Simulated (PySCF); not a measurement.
From one molecule to another.

First species: C6H6OSi.
Bonds: C1–Si2, Si2–C3, C3–C4 (triple), C4–C5, C5–C6 (triple), C6–C7, C7–O8 (double). Hydrogens: H9, H10, H11 on C1; H12, H13 on Si2; H14 on C7.

Second species: C6H7FSi.
Geometry (GFN2-xTB, Å), atoms numbered from 1 in this order:
```xyz
15
C6H7FSi angstrom
F      3.8463   -1.5539   -0.1277
C      3.5166   -0.2535    0.2074
C      2.0876   -0.0432    0.1557
C      0.8881    0.0725    0.0960
C     -0.4996    0.1611    0.0150
C     -1.3295    1.1958    0.2397
C     -2.7126    0.6621   -0.0115
Si    -1.9099   -1.0429   -0.4252
H      4.0369    0.3954   -0.5092
H      3.9038   -0.0841    1.2206
H     -1.0890    2.2055    0.5377
H     -3.3559    0.7137    0.8671
H     -3.2309    1.1821   -0.8174
H     -2.1657   -2.1264    0.5200
H     -1.9905   -1.4763   -1.8175
```

Levels: CAM-B3LYP/def2-SVPD for dipole moment, HOMO energy, LUMO energy, HOMO–LUMO gap, static isotropic polarisability and electronic spatial extent ⟨r²⟩ about the centre of nuclear charge; TDDFT CAM-B3LYP/def2-SVPD for lowest singlet excitation; TDA CAM-B3LYP/def2-SVPD for lowest triplet excitation (Tamm–Dancoff); GFN2-xTB for rotational constant A and rotational constant C. Geometries: GFN2-xTB. Each structure is a single optimised conformer of the isolated species, non-relativistic unless stated. Electronic properties by PySCF.

Which of the two has the higher rotational constant A, and by how much?

The first: 8.460 GHz against 4.986 GHz, a difference of 3.474 GHz.

Which of the two has the higher static isotropic polarisability, and by how much?

The first: 116.6 au against 101.7 au, a difference of 14.9 au.

Which of the two has the higher LUMO energy, and by how much?

The second: 0.15 eV against -1.71 eV, a difference of 1.86 eV.

Which of the two has the higher HOMO–LUMO gap, and by how much?

The second: 8.22 eV against 7.38 eV, a difference of 0.84 eV.

Which of the two has the higher S1 energy, and by how much?

The second: 5.24 eV against 3.60 eV, a difference of 1.64 eV.

Which has the higher dipole moment?

The first: 3.96 D against 2.33 D, a difference of 1.63 D.

Which of the two has the higher HOMO energy, and by how much?

The second: -8.07 eV against -9.09 eV, a difference of 1.02 eV.

Which of the two has the higher T1 energy, and by how much?

The second: 3.39 eV against 3.08 eV, a difference of 0.31 eV.

On the first: In wavenumbers S1 is 29100 cm⁻¹ (1 eV = 8065.54 cm⁻¹). S1 lies 3.78 eV below the HOMO–LUMO gap; its leading configuration is HOMO→LUMO, weight 0.92.

On the second: A dipole of 2.33 D is allowed in Cs, and pure rotational transitions are dipole-allowed. The 8 singlets span 5.24 to 7.05 eV, and their oscillator strengths add up to 0.64.

Of two timed runs behind this (TDDFT CAM-B3LYP/def2-SVPD; inputs of 14 to 15 atoms), the shorter took 61 s of wall time and the longer 91 s, on one thread of Arm Neoverse N1 or Arm Neoverse V1. The hosts were shared, so the times are rough.
